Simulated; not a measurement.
The americium ion Am2+, configuration [Rn] 5f(up 3.5, down 3.5) 7s(up 0, down 0) (fractional occupations, a model configuration).

Calculated with a radial shooting solver on a logarithmic mesh with Libxc functionals: scalar-relativistic Kohn-Sham, SCAN, spin-polarised, spherical densities, finite nucleus; meta-GGA in the generalised Kohn-Sham scheme; Fermi nuclear charge, rms radius 5.9048 fm.

Energy parts (hartree):
| part | energy |
|---|---|
| total | -30369.9436 |
| kinetic | 36164.4358 |
| electron-nucleus | -77243.6815 |
| Hartree | 11210.7401 |
| exchange-correlation | -501.4380 |

Orbitals (lengths in bohr, moments of r in powers of bohr):
\begin{tabular}{lrrrrrr}
orbital & occ. & eigenvalue (hartree) & <1/r> & <r> & <r^2> & <r^4> \\ \hline
1s & 2 & -4613.746 & 130.0 & 0.01301 & 0.0002390 & 1.651e-07 \\
2s & 2 & -875.1976 & 30.69 & 0.05457 & 0.003551 & 0.00002221 \\
2p & 6 & -719.0698 & 25.17 & 0.05131 & 0.003231 & 0.00002090 \\
3s & 2 & -224.2197 & 11.29 & 0.1408 & 0.02273 & 0.0007804 \\
3p & 6 & -181.0436 & 9.744 & 0.1458 & 0.02469 & 0.0009550 \\
3d & 10 & -145.2182 & 8.996 & 0.1330 & 0.02065 & 0.0007429 \\
4s & 2 & -58.85743 & 4.930 & 0.3039 & 0.1042 & 0.01548 \\
4p & 6 & -44.72213 & 4.309 & 0.3284 & 0.1224 & 0.02180 \\
4d & 10 & -31.03777 & 3.890 & 0.3404 & 0.1332 & 0.02722 \\
4f & 14 & -16.81878 & 3.547 & 0.3339 & 0.1301 & 0.02982 \\
5s & 2 & -13.60735 & 2.241 & 0.6271 & 0.4392 & 0.2694 \\
5p & 6 & -9.17999 & 1.929 & 0.7062 & 0.5594 & 0.4455 \\
5d & 10 & -4.63731 & 1.611 & 0.8238 & 0.7707 & 0.8971 \\
5f & 7 & -0.58714 & 1.021 & 1.321 & 2.167 & 10.65 \\
6s & 2 & -2.37351 & 0.9478 & 1.391 & 2.162 & 6.751 \\
6p & 6 & -1.34991 & 0.7410 & 1.735 & 3.383 & 17.11 \\
\end{tabular}

The highest occupied level is 5f at -15.977 eV. The electron density at the nucleus is 8.749e+06 e/bohr^3 (large components only). The density falls to 0.001 e/bohr^3 at r = 3.69 bohr. Summed over all electrons, <r^2> = 56.26 bohr^2, which gives a Langevin (diamagnetic) susceptibility term of -44.6 x 10^-6 cm^3/mol.

Empty levels of this run are not shown, since the potential may be unsettled where no density lies.

Run time: the calculation behind this needed 0.31 s of wall time on one thread (processor not recorded).
